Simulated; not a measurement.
The numbers below are computed, except where a source is named.
Species: Gd XLIII. Configuration: [Ar] 3d4 (the NIST ground configuration). Code: a radial shooting solver on a logarithmic mesh with Libxc functionals. Model: scalar-relativistic Kohn-Sham, r2SCAN, spin-unpolarised, spherical densities, finite nucleus; meta-GGA in the generalised Kohn-Sham scheme; Fermi nuclear charge, rms radius 5.1569 fm.

Radial electron density D(r) = 4 pi r^2 rho(r):

r (bohr),D(r) (e/bohr)
0.001676,9.413
0.001875,11.19
0.002081,13.09
0.002327,15.46
0.002603,18.19
0.002888,21.08
0.00323,24.59
0.003585,28.24
0.004009,32.59
0.004485,37.38
0.004976,42.18
0.005566,47.67
0.006176,52.99
0.006908,58.84
0.007726,64.63
0.008573,69.77
0.009589,74.84
0.01064,78.88
0.0119,82.27
0.01331,84.47
0.01477,85.33
0.01652,84.96
0.01833,83.55
0.0205,81.20
0.02293,78.52
0.02545,76.35
0.02846,75.09
0.03184,75.64
0.03533,78.19
0.03951,83.20
0.04384,89.50
0.04904,97.03
0.05485,103.7
0.06086,107.6
0.06808,107.8
0.07554,103.6
0.08449,94.77
0.0945,83.09
0.1049,72.06
0.1173,62.76
0.1301,58.29
0.1456,58.32
0.1628,61.75
0.1807,65.15
0.2021,65.75
0.2242,61.61
0.2508,52.05
0.2805,39.15
0.3113,26.81
0.3482,15.59
0.3863,8.230
0.4321,3.526
0.4833,1.260
0.5363,0.4051
0.5998,0.09664
0.6656,0.02057
0.7444,0.003004

D(r) has 3 maxima, at r = 0.0151, 0.0649, 0.194 bohr, and minima at 0.0292, 0.138 bohr, inside which lie 1.94, 11.02 electrons.

Cost: the run behind this took 0.05 s of wall time on one thread (processor not recorded).
